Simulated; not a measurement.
`CN[SiH2]F` + `CB(N)[SiH3]` → `CNB(C)[SiH3]` + `N[SiH2]F`  (substitution at a C–N bond)

Computed with an electronic-structure code on PBE0-D4/def2-TZVP structures; ΔE is electronic, products minus reactants. CCSD(T)/CBS is the MP2 limit (def2-TZVPP, def2-QZVPP) plus CCSD(T) − MP2 in def2-TZVPP, frozen cores. DFT in def2-TZVPP. Each species was taken in one conformer, which may not be the lowest.

```json
{"level": "BLYP-D4", "ΔE (kJ/mol)": "-4.6", "difference from CCSD(T)/CBS": "2.0"}
{"level": "r2SCAN-D4", "ΔE (kJ/mol)": "-5.6", "difference from CCSD(T)/CBS": "1.0"}
{"level": "B97M-V", "ΔE (kJ/mol)": "-5.3", "difference from CCSD(T)/CBS": "1.3"}
{"level": "r2SCAN0-D4", "ΔE (kJ/mol)": "-5.3", "difference from CCSD(T)/CBS": "1.3"}
{"level": "CAM-B3LYP-D4", "ΔE (kJ/mol)": "-4.4", "difference from CCSD(T)/CBS": "2.2"}
{"level": "ωB97M-V", "ΔE (kJ/mol)": "-4.6", "difference from CCSD(T)/CBS": "2.0"}
{"level": "r2SCAN", "ΔE (kJ/mol)": "-5.1", "difference from CCSD(T)/CBS": "1.5"}
{"level": "HF/def2-SVP", "ΔE (kJ/mol)": "2.0", "difference from CCSD(T)/CBS": "8.6"}
{"level": "CCSD(T)/def2-TZVPP", "ΔE (kJ/mol)": "-6.4", "difference from CCSD(T)/CBS": "0.2"}
{"level": "MP2/CBS(def2)", "ΔE (kJ/mol)": "-7.1", "difference from CCSD(T)/CBS": "-0.5"}
{"level": "CCSD(T)/CBS", "ΔE (kJ/mol)": "-6.6", "difference from CCSD(T)/CBS": "0"}
```

Largest T1 diagnostic among the species: 0.013.

At CCSD(T), def2-SVP lies +3.4 kJ/mol from the extrapolated value and def2-TZVPP +0.2 kJ/mol. In def2-TZVPP, CCSD(T) changes the Hartree–Fock value by −6.2 kJ/mol (the triples alone add −1.2 kJ/mol) and MP2 changes it by −6.8 kJ/mol.

CCSD(T)/CBS has its own doubt, a few kJ/mol and more with outer-core shells, so smaller differences from it don't rank the levels.

Wall times of runs on species here (7 to 15 atoms): BLYP-D4/def2-TZVPP single point (4 runs), 1.6 to 4 s each on 2 to 4 threads; r2SCAN-D4/def2-TZVPP single point (4 runs), 3.3 to 9 s each on 2 to 4 threads; wB97M-V/def2-TZVPP single point (4 runs), 6.5 to 21 s each on 2 to 4 threads; CCSD(T)/def2-TZVPP single point (4 runs), 12 s to 17 min each on 2 to 4 threads, plus one NVIDIA H100 GPU for one of the runs. They ran on AMD EPYC 7R13 or Arm Neoverse V1 (where recorded). Some hosts and some GPUs were shared with other jobs. The program was a development build.
